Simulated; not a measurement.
`C[SiH2][SiH2][SiH2][SiH2][SiH2][SiH2][SiH2][SiH2]C`. The state is a singlet with charge 0. Geometry PBE-D4/def2-SVP; atoms count from 1.

```xyz
32

C     0.5109   -5.3211    1.3315
Si    1.8164   -5.3475   -0.0425
Si    1.0863   -4.1285   -1.9239
Si    1.3060   -1.8215   -1.5151
Si    0.1817   -1.1821    0.4515
Si    0.3953    1.1375    0.7755
Si   -0.3662    2.2959   -1.1262
Si   -0.0471    4.6036   -0.7980
Si   -1.2238    5.2281    1.1440
C    -3.0435    4.7164    0.9979
H    -0.4401   -5.7653    0.9762
H     0.3054   -4.2844    1.6641
H     0.8599   -5.9030    2.2080
H     2.1048   -6.7690   -0.4574
H     3.1104   -4.7477    0.4483
H    -0.3669   -4.4312   -2.1980
H     1.8776   -4.5006   -3.1537
H     2.7644   -1.4697   -1.3616
H     0.7542   -1.0171   -2.6652
H    -1.2782   -1.5412    0.3328
H     0.7480   -1.9386    1.6279
H    -0.3749    1.5920    1.9905
H     1.8508    1.4623    0.9978
H    -1.8345    2.0017   -1.3110
H     0.3638    1.7926   -2.3453
H    -0.5336    5.3776   -1.9989
H     1.4289    4.8643   -0.6356
H    -0.5817    4.5465    2.3259
H    -1.1120    6.7172    1.3587
H    -3.1370    3.6194    0.8665
H    -3.6048    5.0055    1.9092
H    -3.5207    5.2081    0.1262
```

(1) Estimate the Mulliken populations of the heavy atoms from the PBE0/def2-TZVP orbitals of the program.

(2) And the Mayer bond orders between heavy atoms (over 0.3)?

Answers

(1) 
```
atom  charge (e)
  C1       -0.49
 Si2        0.11
 Si3       -0.01
 Si4        0.00
 Si5       -0.01
 Si6       -0.01
 Si7       -0.02
 Si8       -0.01
 Si9        0.10
 C10       -0.50
```
Mulliken values depend strongly on the basis.

(2) C1–Si2 0.99 (1.90 Å); Si2–Si3 0.96 (2.36 Å); Si3–Si4 0.96 (2.35 Å); Si4–Si5 0.95 (2.35 Å); Si5–Si6 0.95 (2.35 Å); Si6–Si7 0.94 (2.35 Å); Si7–Si8 0.95 (2.35 Å); Si8–Si9 0.96 (2.36 Å); Si9–C10 0.99 (1.90 Å).
